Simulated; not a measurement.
The numbers below are computed, except where a source is named.
Q: The mean radii <r> (bohr) of the occupied orbitals of an atom or ion are listed with their occupations. Level of theory: scalar-relativistic Kohn-Sham, XLYP, spin-unpolarised, spherical densities, finite nucleus; Fermi nuclear charge, rms radius of each element as measured or else 0.836 A^(1/3) + 0.57 fm (a radial shooting solver on a logarithmic mesh with Libxc functionals).

orbital  occ.      <r>
1s          2  0.01529
2s          2  0.06431
2p          6  0.05882
3s          2   0.1659
3p          6   0.1685
3d         10   0.1528
4s          2   0.3633
4p          6   0.3884
4d         10   0.4064
4f         14   0.4177
5s          2   0.7883
5p          6   0.8940
5d         10    1.114
6s          2    1.850
6p          2    2.267

Name the element and its charge.

A: Z = 85, astatine, charge +3: At3+ in [Hg] 6p2. The 1s radius gives Z: for a bare nucleus <r> = (2 gamma + 1)/(2Z) with gamma = sqrt(1 - (Z/c)^2), 0.01511 bohr for Z = 85, and screening makes it slightly larger (0.01529 here). The occupations add up to 82, and the charge is Z minus that.

Run time: the run behind this took 0.17 s on one thread (processor not recorded).
